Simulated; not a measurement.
Two structures of C2H6BFO, closed shell, reached by relaxing down either side of one saddle point (PBE0-D4/def2-TZVP). Energies are electronic, without zero-point energy. Basis: def2-TZVPP and def2-QZVPP; cores frozen in the correlated methods. Extrapolation: Hartree–Fock as exp(−7.88 √X), correlation as X^−2.97. First:

```xyz
11
angstrom
B -0.4058 -0.3522 -0.0450
F -1.4281 0.0772 -0.8023
O 0.6620 0.4497 0.1341
C 0.7673 1.7387 -0.4406
H -0.1203 2.0030 -1.0176
C -0.4779 -1.7671 0.6094
H 1.6422 1.7613 -1.0930
H 0.9085 2.4669 0.3600
H -1.3560 -1.8415 1.2582
H 0.4102 -2.0000 1.1962
H -0.6020 -2.5360 -0.1592
```

Second:

```
11
angstrom
B 0.5602 -0.2948 0.0166
F -2.0363 1.3422 -0.1459
O 1.8275 -0.0087 -0.2517
C 0.8890 1.1230 -0.4851
H -1.1268 1.1288 -0.2047
C -0.3205 -1.4542 0.5118
H 0.8297 1.4025 -1.5338
H 1.0694 1.9566 0.1885
H -1.0886 -1.6853 -0.2321
H -0.8610 -1.1550 1.4146
H 0.2575 -2.3550 0.7219
```

Problem. Which bonds change from the first to the second?

Solution. C₂H₆BFO ([CH3][O][B]([CH3])[F]) → C₂H₅BO ([CH3][B]1[CH2][O]1) + HF; bonds formed: B1–C4, F2–H5; bonds broken: B1–F2, C4–H5.

Problem. Give the saddle point's structure and its height above each. (Judge from chemistry; the value comes from the calculation.)

Solution. Computed: 3.907 eV above the first and 0.967 eV above the second (CCSD(T) at an estimated basis limit (MP2 extrapolated from triple and quadruple zeta, plus CCSD(T) − MP2 in triple zeta)).
B1  (0.105, -0.211, -0.242)
F2  (-1.268, 0.296, -1.238)
O3  (1.296, 0.063, -0.814)
C4  (0.732, 1.287, -0.238)
H5  (-0.712, 1.045, -0.639)
C6  (-0.421, -1.322, 0.700)
H7  (0.677, 2.078, -0.987)
H8  (1.218, 1.608, 0.680)
H9  (-1.373, -1.066, 1.166)
H10  (0.311, -1.534, 1.484)
H11  (-0.565, -2.244, 0.129)
(Å)

T1 diagnostic: at most 0.014.

Labels in which every atom is bracketed show which atoms are joined, not bond orders.

For scale, one of the runs: CCSD(T)/def2-TZVPP, 239 basis functions, launched by `dft run in.yaml --threads 4 --pin off --events-out ev --progress --plain --max-ram 9574MiB`. The run took 2.2 min on 4 CPU threads of an Arm Neoverse V1 (shared host), with 5 GiB of host memory at its peak.
